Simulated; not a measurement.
Basis-set extrapolation for C2H4BNO (`BC(=O)N=C`) (PBE0-D4/def2-TZVP geometry, frozen core, the Gaussian-basis code of the program). Multiplicity 1, RHF reference.

```csv
,def2-TZVPP,def2-QZVPP
HF,-232.084499,-232.094899
MP2 correlation,-0.845340,-0.903714
CCSD(T) correlation,-0.909856,not run
```

Energies in hartree. Use E(X) = E(∞) + A·exp(−7.88·√X) for Hartree–Fock and E(X) = E(∞) + B·X^(−2.97) for correlation, with X = 3 and 4, and add CCSD(T) minus MP2 of the smaller set to the MP2 limit.

Q: What is the CCSD(T) energy at the basis-set limit?

A: HF limit: -232.094899 + (-0.010400) × 0.13774 = -232.09633. MP2 limit: -0.903714 + (-0.058374) × 0.74074 = -0.94695. Higher-order term: -0.909856 − (-0.845340) = -0.06452. Total: -233.10780 hartree, 297.8 kJ/mol below CCSD(T)/def2-TZVPP.

Wall-clock times of runs on this molecule (9 atoms): PBE0-D4/def2-TZVPP single point, 2.6 s; PBE0-D4/def2-TZVP vibrational analysis, 1.9 min. They ran on 2 threads of Arm Neoverse V2. The hosts were shared with other jobs. The program was a development build.
